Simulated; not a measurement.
Pa11+, 80 electrons, occupied as [Hg] (the NIST ground configuration). Calculated with a radial shooting solver on a logarithmic mesh with Libxc functionals: non-relativistic Kohn-Sham, LB94 model potential, spin-polarised, spherical densities, point nucleus; relativity is left out, which matters for an element this heavy. Some entries of the table are withheld. Estimate them.

| orbital | occ. | eigenvalue (eV) | <r> (bohr) |
|---|---|---|---|
| 1s | 2 | -98590.24 | 0.01661 |
| 2s | 2 | -17208.42 | 0.06952 |
| 2p | 6 | -16655.40 | 0.05861 |
| 3s | 2 | -4449.937 | (1) |
| 3p | 6 | -4178.084 | 0.1642 |
| 3d | 10 | -3668.286 | 0.1424 |
| 4s | 2 | -1239.940 | (2) |
| 4p | 6 | (3) | 0.3706 |
| 4d | 10 | -881.0295 | 0.3671 |
| 4f | 14 | -558.2706 | 0.3543 |
| 5s | 2 | -393.7382 | 0.7637 |
| 5p | 6 | -345.4284 | 0.7952 |
| 5d | 10 | -260.8275 | 0.8759 |
| 6s | 2 | -176.6625 | 1.475 |
| 6p | 0 | -158.7681 | 1.564 |
| 7s | 0 | (4) | 2.456 |

Answer. 
(1) 3s <r> (bohr): 0.1732
(2) 4s <r> (bohr): 0.3710
(3) 4p eigenvalue (eV): -1114.682
(4) 7s eigenvalue (eV): -102.7669

Timing: the calculation behind this took 0.25 s on one thread (processor not recorded).
